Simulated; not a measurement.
`C[Si](O)(Cl)Cl` and `O[Si](F)(Cl)Cl` differ in one atom or group.

PBE0-D4/def2-TZVP geometries, multiplicity 1. Each molecule was computed in one conformer, which needn't be the lowest.

```tsv
property	`C[Si](O)(Cl)Cl`
LUMO energy (B3LYP/def2-TZVPP) / eV	0.26
HOMO energy (PBE/def2-TZVPP) / eV	-7.50
ideal-gas entropy at 298 K and 1 bar (rigid rotor, harmonic PBE0-D4/def2-TZVP) / J/(mol·K)	357
LUMO energy (PBE/def2-TZVPP) / eV	-0.30
LUMO energy (ωB97M-V/def2-TZVPP) / eV	2.13
LUMO energy (PBE0/def2-TZVPP) / eV	0.61
```

Question: Give the same properties after the change, and the shifts. (Best estimate.)

Answer: The calculation gave: 
```csv
property,`O[Si](F)(Cl)Cl`,shift
LUMO energy (B3LYP/def2-TZVPP) / eV,-0.18,-0.44
HOMO energy (PBE/def2-TZVPP) / eV,-8.12,-0.62
"ideal-gas entropy at 298 K and 1 bar (rigid rotor, harmonic PBE0-D4/def2-TZVP) / J/(mol·K)",340,-17
LUMO energy (PBE/def2-TZVPP) / eV,-0.81,-0.51
LUMO energy (ωB97M-V/def2-TZVPP) / eV,1.82,-0.31
LUMO energy (PBE0/def2-TZVPP) / eV,0.18,-0.43
```

With PBE0 the HOMO falls by 0.61 eV and the LUMO falls by 0.43 eV, so the gap widens by about 0.18 eV. PBE moves the HOMO by -0.62 eV and ωB97M-V by -0.59 eV. The zero-point energy changes by -89.4 kJ/mol with -9 modes.

Positive LUMOs are unbound, so they and the gaps depend on the basis.

B3LYP here is the variant with VWN-RPA as its local correlation; programs differ in this.

Wall-clock times of runs on species here (6 to 9 atoms): PBE0-D4/def2-TZVPP single point (2 runs), 3.4 to 4 s each; B97M-V/def2-TZVPP single point (2 runs), 9 to 9.5 s each; PBE0-D4/def2-TZVP relaxation (2 runs), 28 to 54 s each; PBE0-D4/def2-TZVP vibrational analysis (2 runs), 1.9 to 2.1 min each. They ran on 2 to 4 threads of Arm Neoverse V1 (where recorded). Some hosts were shared with other jobs. The program was a development build.
